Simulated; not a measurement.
C4NiO4, singlet, at a GFN2-xTB geometry (such geometries of metal compounds can be far from the true shape), atoms displaced at random by about 0.05 Å a coordinate.

The input:
Input:
```yaml
crystal:
  periodic: [false, false, false]
  atoms:
    - {symbol: Ni, position_ang: [-0.02092623, -0.05094893, 0.01350276]}
    - {symbol: O, position_ang: [1.93681330, 1.44176924, -1.62119519]}
    - {symbol: C, position_ang: [1.21051311, 0.92168545, -0.92792534]}
    - {symbol: O, position_ang: [1.49136065, -1.50534636, 2.10123937]}
    - {symbol: C, position_ang: [0.93573941, -0.88173008, 1.32557969]}
    - {symbol: O, position_ang: [-1.52935795, -1.96161053, -1.65585984]}
    - {symbol: C, position_ang: [-0.83967631, -1.18115754, -1.08833362]}
    - {symbol: O, position_ang: [-2.00424781, 1.84900888, 1.15012835]}
    - {symbol: C, position_ang: [-1.13586721, 1.17624292, 0.73784694]}
basis:
  gaussian:
    orbitals: STO-3G
hamiltonian:
  xc: pbe
relax: {}
```

Problem. What is the computed dipole moment (PBE/STO-3G)?

Solution. 0.00 D

Problem. What is the computed total energy at the end of the optimisation (PBE/STO-3G)?

Solution. -1938.2592 Eh

Problem. Predict the number of basis functions from PBE/STO-3G.

Solution. 58

Problem. Predict the Mulliken (on the basis functions themselves) charges in atom order from PBE/STO-3G.

Solution. Ni1 0.50, O2 -0.07, C3 -0.05, O4 -0.07, C5 -0.05, O6 -0.07, C7 -0.05, O8 -0.07, C9 -0.05

Problem. Roughly what does it cost on one core?

Solution. around 23 core-seconds (rough).
